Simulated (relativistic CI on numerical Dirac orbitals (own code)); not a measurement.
Electric-dipole transitions in Lr⁵⁸⁺

Computed by Dirac-Coulomb-Breit CI, separate exchange-only KLI orbitals for each configuration, model QED (radiative potential, 1s self-energy scaled to tabulated hydrogen-like ionisation energies), unscaled Slater integrals (own radial code, finite nucleus).

Configuration list (outside the closed core [Ar] 3d10): 4s2 4p6 4d9, 4s2 4p6 4d8 4f, 4s2 4p5 4d10, 4s2 4p5 4d9 4f, 4s 4p6 4d10, 4s 4p6 4d9 4f, 4s2 4p6 4d8 5s, 4s2 4p6 4d7 4f 5s, 4s2 4p6 4d8 5p, 4s2 4p6 4d8 5d, 4s2 4p5 4d9 5s. Double excitations out of closed p, d and f shells are left out; levels of such configurations are missing from the list, as are those of other unlisted configurations, and high levels can miss mixing partners.

```tsv
λ vac (Å)	Lower	Upper	A (s⁻¹)	E lower (eV)	E upper (eV)
9.9241	4s2 4p6 4d9 2D_5/2 [1]	4s2 4p6 4d8 5p 2F°_7/2 [187]	1.24e+13	0.00	1249.33
14.595	4s2 4p6 4d9 2D_3/2 [2]	4s2 4p5 4d10 2P°_1/2 [159]	3.16e+13	98.88	948.40
14.659	4s2 4p6 4d8 4f 2K°_13/2 [37]	4s2 4p5 4d9 4f 2I_11/2 [193]	1.74e+13	438.50	1284.29
25.005	4s2 4p6 4d9 2D_5/2 [1]	4s2 4p6 4d8 4f 2P°_3/2 [70]	1.27e+13	0.00	495.83
25.081	4s2 4p6 4d9 2D_5/2 [1]	4s2 4p6 4d8 4f 2F°_5/2 [69]	2.04e+12	0.00	494.33
25.306	4s2 4p6 4d9 2D_5/2 [1]	4s2 4p6 4d8 4f 2F°_7/2 [68]	1.06e+13	0.00	489.93
25.364	4s2 4p6 4d9 2D_5/2 [1]	4s2 4p6 4d8 4f 2D°_5/2 [67]	8.26e+12	0.00	488.82
25.403	4s2 4p6 4d9 2D_3/2 [2]	4s2 4p6 4d8 4f 2F°_5/2 [84]	1.05e+13	98.88	586.94
25.726	4s2 4p6 4d9 2D_3/2 [2]	4s2 4p6 4d8 4f 2D°_3/2 [82]	8.87e+12	98.88	580.82
28.903	4s2 4p6 4d8 4f 2F°_5/2 [3]	4s2 4p5 4d9 4f 4D_3/2 [98]	2.08e+12	331.73	760.69
29.077	4s2 4p6 4d8 4f 4I°_15/2 [15]	4s2 4p5 4d9 4f 4H_13/2 [116]	4.03e+12	364.82	791.22
29.110	4s2 4p6 4d8 4f 2I°_13/2 [6]	4s2 4p5 4d9 4f 2H_11/2 [101]	4.16e+12	338.24	764.15
29.174	4s2 4p6 4d8 4f 4F°_7/2 [5]	4s2 4p5 4d9 4f 4F_5/2 [97]	2.30e+12	335.28	760.26
29.178	4s2 4p6 4d8 4f 4H°_13/2 [18]	4s2 4p5 4d9 4f 4G_11/2 [118]	3.03e+12	368.59	793.51
29.275	4s2 4p6 4d8 4f 4H°_11/2 [9]	4s2 4p5 4d9 4f 4G_9/2 [102]	3.58e+12	342.30	765.81
29.380	4s2 4p6 4d8 4f 4G°_9/2 [7]	4s2 4p5 4d9 4f 4F_7/2 [99]	3.16e+12	340.10	762.10
30.861	4s2 4p6 4d8 4f 2H°_9/2 [12]	4s2 4p5 4d9 4f 2H_9/2 [95]	1.45e+12	349.89	751.63
31.148	4s2 4p6 4d8 4f 2I°_13/2 [6]	4s2 4p5 4d9 4f 2I_13/2 [87]	9.24e+11	338.24	736.29
31.475	4s2 4p6 4d9 2D_5/2 [1]	4s2 4p6 4d8 4f 2F°_5/2 [28]	1.08e+12	0.00	393.91
31.493	4s2 4p6 4d9 2D_5/2 [1]	4s2 4p6 4d8 4f 2F°_7/2 [27]	1.03e+12	0.00	393.69
```

Terms are leading LS components. Brackets give the number of a level in order of energy, since labels repeat. The list gives strong lines, with weight on those to low levels, without lines whose two gauges differ by over a factor of 2.5, among the lowest 200 of 793 levels, so that lines to higher ones, which can be the strongest, are missing. Levels whose partners in the same complex of configurations lie outside the list can be far off, and so can their lines. Rates are taken at the computed energies, electric ones in the length gauge.

At this charge energies of transitions that change n are usually good to better than 1 %, and those within a shell (Δn = 0) to a few per cent.

Q: From the table, what is the radiative lifetime of 4s2 4p6 4d8 5p 2F°_7/2?

A: The listed rates from this level add up to about 1.24e+13 s⁻¹, 100 % of its decay; with all channels τ = 8.04e-14 s.

LS names give the leading component of a level, which can be under half, so a name can repeat, a term be missing and a line seem to break the LS rules.

Run time: the run behind this took 0.8 s (wall time) on one thread of Arm Neoverse V1. The host was shared, so the time is rough.
